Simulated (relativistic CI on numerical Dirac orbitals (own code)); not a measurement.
## No⁷³⁺: computed level list

Method of calculation: Dirac-Coulomb-Breit CI, KLI orbitals optimised for each configuration, model QED (radiative potential, 1s self-energy scaled to tabulated hydrogen-like ionisation energies), unscaled Slater integrals (own radial code, finite nucleus).

Configuration list (outside the closed core [Ar]): 3d10 4s, 3d10 4p, 3d10 4d, 3d10 4f, 3d10 5s, 3d10 5p, 3d10 5d, 3d10 5f, 3d10 5g, 3d9 4p2, 3d9 4s2, 3d8 4s 4p2, 3d10 6s, 3d9 4p 4d, 3d10 6p, 3d9 4s 4p, 3d10 6d, 3d9 4p 4f, 3d8 4s 4d2, 3d10 6f, 3d9 4d2, 3d8 4s 4f2, 3d9 4d 4f, 3d10 7s, 3d9 4s 4d, 3d9 4f2, 3d9 4s 4f, 3d10 8s, 3d8 4s2 4p, 3d9 4s 5s, 3d8 4s2 4d, 3d9 4s 5p, 3d8 4s2 4f, 3d8 4s 4p 4d, 3d9 4s 5d, 3d9 4s 5f. Levels of other configurations are missing.

The lowest level is 3d10 4s 2S_1/2, with 100 % of that term; Hund's rules for 3d10 4s give 2S with J = 1/2, in agreement.

```tsv
No.	Configuration	Term	J	E (eV)	%	Landé g	jj configuration (%)
1	3d10 4s	2S	1/2	0.00	100	1.985	4s (100)
2	3d10 4p	2P°	1/2	179.71	100	0.648	4p1/2 (100)
3	3d10 4p	2P°	3/2	750.27	100	1.322	4p3/2 (100)
4	3d10 4d	2D	3/2	998.46	100	0.787	4d3/2 (100)
5	3d10 4d	2D	5/2	1109.54	100	1.189	4d5/2 (100)
6	3d10 4f	2F°	5/2	1365.35	100	0.846	4f5/2 (100)
7	3d10 4f	2F°	7/2	1400.09	100	1.133	4f7/2 (100)
8	3d10 5s	2S	1/2	2472.73	100	1.992	5s (100)
9	3d10 5p	2P°	1/2	2559.85	100	0.656	5p1/2 (100)
10	3d10 5p	2P°	3/2	2832.19	100	1.326	5p3/2 (100)
11	3d10 5d	2D	3/2	2952.50	100	0.792	5d3/2 (100)
12	3d10 5d	2D	5/2	3007.32	100	1.193	5d5/2 (100)
13	3d10 5f	2F°	5/2	3122.34	100	0.850	5f5/2 (100)
14	3d10 5f	2F°	7/2	3141.54	100	1.137	5f7/2 (100)
15	3d10 5g	2G	7/2	3205.09	100	0.883	5g7/2 (100)
16	3d10 5g	2G	9/2	3213.88	100	1.105	5g9/2 (100)
17	3d9 4s2	2D	5/2	3326.63	100	1.177	3d5/2^5 (100)
18	3d9 4s 4p	4D°	5/2	3482.02	29	1.250	3d5/2^5 4s 4p1/2 (100)
19	3d9 4s 4p	2F°	7/2	3494.72	42	1.220	3d5/2^5 4s 4p1/2 (100)
20	3d9 4s 4p	2F°	5/2	3495.92	38	1.125	3d5/2^5 4s 4p1/2 (100)
21	3d9 4s 4p	2P°	3/2	3497.39	38	1.122	3d5/2^5 4s 4p1/2 (100)
22	3d9 4s2	2D	3/2	3632.64	100	0.774	3d3/2^3 3d5/2^6 (100)
23	3d9 4p2	2D	5/2	3681.58	37	1.178	3d5/2^5 4p1/2^2 (100)
24	3d10 6s	2S	1/2	3714.48	100	1.995	6s (100)
25	3d10 6p	2P°	1/2	3763.09	100	0.659	6p1/2 (100)
26	3d9 4s 4p	4F°	3/2	3788.41	64	0.612	3d3/2^3 3d5/2^6 4s 4p1/2 (100)
27	3d9 4s 4p	2F°	5/2	3800.99	40	0.994	3d3/2^3 3d5/2^6 4s 4p1/2 (100)
28	3d9 4s 4p	2P°	3/2	3804.46	29	1.085	3d3/2^3 3d5/2^6 4s 4p1/2 (100)
29	3d9 4s 4p	4D°	1/2	3805.92	52	0.411	3d3/2^3 3d5/2^6 4s 4p1/2 (100)
30	3d10 6p	2P°	3/2	3914.16	100	1.329	6p3/2 (100)
31	3d10 6d	2D	3/2	3981.36	100	0.794	6d3/2 (100)
32	3d9 4p2	2D	3/2	3989.54	43	0.773	3d3/2^3 3d5/2^6 4p1/2^2 (99)
33	3d10 6d	2D	5/2	4012.49	100	1.196	6d5/2 (100)
34	3d9 4s 4p	4F°	9/2	4053.74	100	1.315	3d5/2^5 4s 4p3/2 (100)
35	3d9 4s 4p	2D°	5/2	4060.50	42	1.309	3d5/2^5 4s 4p3/2 (100)
36	3d9 4s 4p	2D°	3/2	4061.02	35	1.221	3d5/2^5 4s 4p3/2 (100)
37	3d9 4s 4p	4D°	7/2	4061.82	57	1.299	3d5/2^5 4s 4p3/2 (100)
38	3d9 4s 4p	2P°	1/2	4062.70	80	0.781	3d5/2^5 4s 4p3/2 (100)
39	3d10 6f	2F°	5/2	4075.22	100	0.852	6f5/2 (100)
40	3d9 4s 4p	2F°	7/2	4083.69	73	1.174	3d5/2^5 4s 4p3/2 (100)
41	3d9 4s 4p	2P°	3/2	4085.37	67	1.193	3d5/2^5 4s 4p3/2 (100)
42	3d10 6f	2F°	7/2	4086.59	100	1.139	6f7/2 (100)
43	3d9 4s 4p	2D°	5/2	4088.45	65	1.147	3d5/2^5 4s 4p3/2 (100)
44	3d9 4p2	4D	7/2	4242.39	49	1.296	3d5/2^5 4p1/2 4p3/2 (99)
45	3d9 4p2	2G	9/2	4244.56	63	1.163	3d5/2^5 4p1/2 4p3/2 (95)
46	3d9 4p2	2P	3/2	4246.41	45	1.273	3d5/2^5 4p1/2 4p3/2 (98)
47	3d9 4p2	2F	5/2	4247.41	40	1.080	3d5/2^5 4p1/2 4p3/2 (98)
48	3d9 4p2	2P	1/2	4248.84	48	1.242	3d5/2^5 4p1/2 4p3/2 (94)
49	3d9 4p2	2D	3/2	4249.21	55	0.960	3d5/2^5 4p1/2 4p3/2 (97)
50	3d9 4p2	4P	5/2	4250.84	46	1.300	3d5/2^5 4p1/2 4p3/2 (97)
51	3d9 4p2	2F	7/2	4252.32	68	1.137	3d5/2^5 4p1/2 4p3/2 (95)
52	3d9 4s 4d	4P	3/2	4306.18	45	1.657	3d5/2^5 4s 4d3/2 (99)
53	3d9 4s 4d	2G	7/2	4311.73	49	0.964	3d5/2^5 4s 4d3/2 (100)
54	3d9 4s 4d	4D	5/2	4314.33	40	1.228	3d5/2^5 4s 4d3/2 (99)
55	3d9 4s 4d	2G	9/2	4317.89	44	1.144	3d5/2^5 4s 4d3/2 (95)
56	3d9 4s 4d	2P	1/2	4318.07	33	1.308	3d5/2^5 4s 4d3/2 (94)
57	3d9 4s 4d	2D	3/2	4322.79	39	1.007	3d5/2^5 4s 4d3/2 (95)
58	3d9 4s 4d	4F	7/2	4324.17	31	1.166	3d5/2^5 4s 4d3/2 (95)
59	3d9 4s 4d	2F	5/2	4325.21	44	1.037	3d5/2^5 4s 4d3/2 (95)
60	3d9 4s 4p	4P°	1/2	4358.60	82	2.234	3d3/2^3 3d5/2^6 4s 4p3/2 (100)
61	3d9 4s 4p	4D°	3/2	4364.06	41	1.345	3d3/2^3 3d5/2^6 4s 4p3/2 (100)
62	3d9 4s 4p	2F°	7/2	4364.22	54	1.181	3d3/2^3 3d5/2^6 4s 4p3/2 (100)
63	3d9 4s 4p	4D°	5/2	4367.19	40	1.204	3d3/2^3 3d5/2^6 4s 4p3/2 (100)
64	3d9 4s 4p	2P°	1/2	4388.61	73	0.471	3d3/2^3 3d5/2^6 4s 4p3/2 (100)
65	3d9 4s 4p	2F°	5/2	4390.54	67	0.938	3d3/2^3 3d5/2^6 4s 4p3/2 (100)
66	3d9 4s 4p	2D°	3/2	4393.68	63	0.860	3d3/2^3 3d5/2^6 4s 4p3/2 (100)
67	3d9 4s 4d	4G	11/2	4417.90	100	1.256	3d5/2^5 4s 4d5/2 (100)
68	3d9 4s 4d	2P	3/2	4420.86	54	1.389	3d5/2^5 4s 4d5/2 (99)
69	3d9 4s 4d	2P	1/2	4425.18	53	0.970	3d5/2^5 4s 4d5/2 (98)
70	3d10 7s	2S	1/2	4426.10	98	1.987	7s (98)
```

Energies count from the lowest computed level; ° marks odd parity. Filled j subshells are mostly left out of the jj labels.

The mean weight of the leading LS term, summed over parents, in these 70 levels is 70 %, and that of the leading jj configuration (from the same eigenvectors) 99 %, so jj coupling describes them better and the LS labels are nominal.

At this charge energies of transitions that change n are usually good to better than 1 %, and those within a shell (Δn = 0) to a few per cent.

LS names give the leading component of a level, which can be under half, so a name can repeat, a term be missing and a line seem to break the LS rules.

Timing: the calculation behind this needed 4.6 s on one thread (processor not recorded).
